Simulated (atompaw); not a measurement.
**Pseudopotential generation for Mo: PAW (atompaw), PBEsol, scalar-relativistic.**

```json
{"Element": "molybdenum", "Generator": "atompaw 4.2.0.5", "Type": "PAW", "Functional": "PBEsol", "Relativity": "scalar-relativistic", "Frozen core": "[Kr]", "Valence charge": "6", "Reference configuration": "4d5 5s0 5p0 (charge +1)", "Partial waves": "5s (bound, empty): rc 3.00 bohr; 5s channel at 0.6 Ry: rc 3.00 bohr; 5p (bound, empty): rc 3.00 bohr; 5p channel at 0.65 Ry: rc 3.00 bohr; 4d (bound): rc 3.00 bohr; 4d channel at 0.3 Ry: rc 3.00 bohr", "Local potential": "ultrasoft scheme with l = 3 at 1 Ry, radius 2.55 bohr", "Core correction": "smooth core density matched at 2.25 bohr", "Augmentation charge": "sinc compensation charge, radius 2.35 bohr; PAW radius 3.00 bohr; waves and projectors: modrrkj vanderbiltortho"}
```

All-electron outer shells of the reference configuration (PBEsol, scalar-relativistic, ld1.x):

```csv
shell,level (eV),outermost node (bohr),outermost maximum (bohr)
4p,-45.25,0.52,1.08
4d,-10.41,0.53,1.38
5s,-9.80,1.34,2.79
5p,-5.81,1.53,3.53
```

Q: Does this generation succeed?

A: No. atompaw 4.2.0.5 stopped with "atompaw: The overlap operator has at least one negative eigenvalue!": the overlap operator built from these waves and projectors is not positive definite.

Timing: the atompaw run behind this lasted 2.5 s of wall time on one thread (processor not recorded).
